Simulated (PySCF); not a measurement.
Species: Cu(THT)Me, C5H11CuS (singlet state).
Geometry (PBE0-D3(BJ)/def2-SVP, Å), atoms numbered from 1 in this order:
```xyz
18
C5H11CuS angstrom
Cu    -0.2855    1.3314   -1.3877
S     -0.2806    1.3184    0.8735
C      1.2930    0.3991    1.1748
C      0.8923   -0.9962    1.6407
C     -0.4139   -1.3520    0.9413
C     -1.3354   -0.1616    1.1408
H      1.8811    0.9528    1.9193
H      1.8529    0.3764    0.2299
H      1.6918   -1.7214    1.4251
H      0.7367   -0.9945    2.7321
H     -0.2385   -1.4986   -0.1378
H     -0.8624   -2.2749    1.3410
H     -2.1695   -0.1218    0.4275
H     -1.7386   -0.1166    2.1640
C     -0.2716    1.2326   -3.2966
H     -1.2957    1.2379   -3.7103
H      0.2236    0.3148   -3.6606
H      0.2639    2.0911   -3.7393
```

NICS is the negative of the GIAO shielding at a point without a nucleus: at the ring centre (0) and 1 Å above and below it (1); zz is the component along the ring normal. Level: GIAO B3LYP/pcSseg-1 (pcSseg-2 on Cu) (PySCF, non-relativistic, gas phase) on the PBE0-D3(BJ)/def2-SVP geometry, one conformer.

Ring bond lengths (Å): S2–C3 1.847, C3–C4 1.525, C4–C5 1.524, C5–C6 1.519, C6–S2 1.837.

Problem. What do the NICS probes read (ppm)?

Solution. 
| ring | type | NICS(0) | NICS(1), two faces | NICS(1)zz, two faces | rms pucker (Å) | centre to ring atoms, mean (Å) |
| --- | --- | --- | --- | --- | --- | --- |
| S2–C3–C4–C5–C6 | 5-membered ring with S | -8.5 | -4.6 / -4.5 | -6.7 / -5.7 | 0.20 | 1.37 |

Problem. What can be read from them?

Solution. 
- S2–C3–C4–C5–C6: mean NICS(1)zz -6.2 ppm, shielded. C3, C4, C5, C6 have four or more neighbours; no verdict on aromaticity is drawn.

Problem. What are the shieldings of the ring atoms and their hydrogens in the same run (means over atoms taken as equivalent)?

Solution. 
```tsv
atoms	environment	σ isotropic (ppm)	principal values of the symmetric part, first atom (ppm)
S2	sulfur bonded to 2 C and Cu	494.9	259.0, 511.2, 714.6
C3 (×2)	carbon bonded to C, S and 2 H	138.8	99.8, 153.4, 166.5
C4 (×2)	carbon bonded to 2 C and 2 H	144.7	118.7, 155.0, 164.5
H7 (×4)	hydrogen on carbon	28.45	23.1, 26.3, 36.3
H9 (×4)	hydrogen on carbon	29.45	24.5, 26.3, 36.7
```

Problem. How do the values depend on the level or the medium?

Solution. 
| level | NICS(0), S2–C3–C4–C5–C6 | mean NICS(1)zz, S2–C3–C4–C5–C6 |
| --- | --- | --- |
| B3LYP/pcSseg-1 (pcSseg-2 on Cu), gas | -8.5 | -6.2 |
| PBE/pcSseg-1 (pcSseg-2 on Cu), gas | -8.5 | -6.5 |
| PBE0/pcSseg-1 (pcSseg-2 on Cu), gas | -8.8 | -6.5 |

The geometry is the same throughout.

Wall times with 18 atoms in the input: B3LYP/pcSseg-1 Cu:pcSseg-2 NMR shielding, 35 s; PBE0/pcSseg-1 Cu:pcSseg-2 NMR shielding, 55 s; PBE/pcSseg-1 Cu:pcSseg-2 NMR shielding, 58 s. They ran on one thread of Intel Xeon 6975P-C. This isn't a like-for-like benchmark. The hosts were shared, so the times are rough.
